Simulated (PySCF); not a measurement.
# Ionisation energy of Po by level of theory

Po [Xe] 4f14 5d10 6s2 6p4 [6p1/2^2 6p3/2^2, M_J = 2] → Po+ [Xe] 4f14 5d10 6s2 6p3 [6p1/2^2 6p3/2^1, M_J = 3/2], as a difference of total energies. All numbers are calculated (PySCF 2.14, the two-component X2C-1e Hamiltonian, in x2c-TZVPall-2c (11s11p9d3f, 110 functions)). Correlated levels: [Kr] 4d10 4f14 frozen; the 24 highest virtual spinors dropped. "Screened" scales the spin-orbit matrix elements by Boettger's factors to mimic the two-electron term; Breit and QED terms are absent.

| method | ionisation energy (eV) |
| --- | --- |
| GHF (spin-free) | 7.165 |
| GMP2 (spin-free) | 8.007 |
| GHF (screened spin-orbit) | 7.562 |
| GMP2 (screened spin-orbit) | 8.252 |

Q: How much does correlation contribute at GMP2 (screened spin-orbit)?

A: 8.252 − (7.562) = 0.690 eV, measured against GHF (screened spin-orbit).

The spin-free rows relax to the high-spin LS determinant and lack the spin-orbit shift.

Errors of the correlated levels include the incompleteness of this basis and the frozen core.

The labels give the starting determinants; with spin-orbit coupling the two ends relaxed to ⟨J²⟩ = 6.03, ⟨L²⟩ = 2.99, ⟨S²⟩ = 1.88 and ⟨J²⟩ = 3.77, ⟨L²⟩ = 1.12, ⟨S²⟩ = 2.92.

For comparison: 8.418 eV (measured; NIST Atomic Spectra Database, ionization energies).
